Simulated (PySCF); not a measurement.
AlF₂H₄N, neutral, multiplicity 1. Atoms are numbered in the order given.

```xyz
8

Al    -0.3095     0.4477     0.0000
H     -0.3218     2.0282     0.0000
F     -0.7361    -0.3541     1.4214
F     -0.7361    -0.3541    -1.4214
N      1.6566    -0.1085     0.0000
H      2.3346     0.6587     0.0000
H      1.8313    -0.6871     0.8281
H      1.8313    -0.6871    -0.8281
```
Charge 0, spin multiplicity 1.

The structure is a stationary point at TPSSh-D3(BJ)/def2-SVP.

These are PySCF with IEF-PCM-PBE0/def2-SVP values and carry that method's errors.

The values are the electrostatic part of the solvation free energy, E(continuum) − E(gas) at the gas-phase geometry, in a cavity of scaled van der Waals radii (PySCF's table); cavitation and dispersion terms are not included. A continuum can't describe solvent molecules that bind to the metal. In vacuum the orbital gap is 8.62 eV. The dipole moment in vacuum is 6.05 D.

```tsv
solvent	ε	ΔG(elec) (kcal/mol)	dipole (D)	gap (eV)
water	78.36	-16.6	6.91	9.83
chloroform	4.71	…	…	…
dichloromethane	8.93	-14.4	6.79	9.78
```

Q: Some entries are withheld; supply them. (The exact figures need the calculation; the answer reports its results.)

A: 
- chloroform, ΔG(elec) (kcal/mol): -12.3
- chloroform, dipole (D): 6.68
- chloroform, gap (eV): 9.66
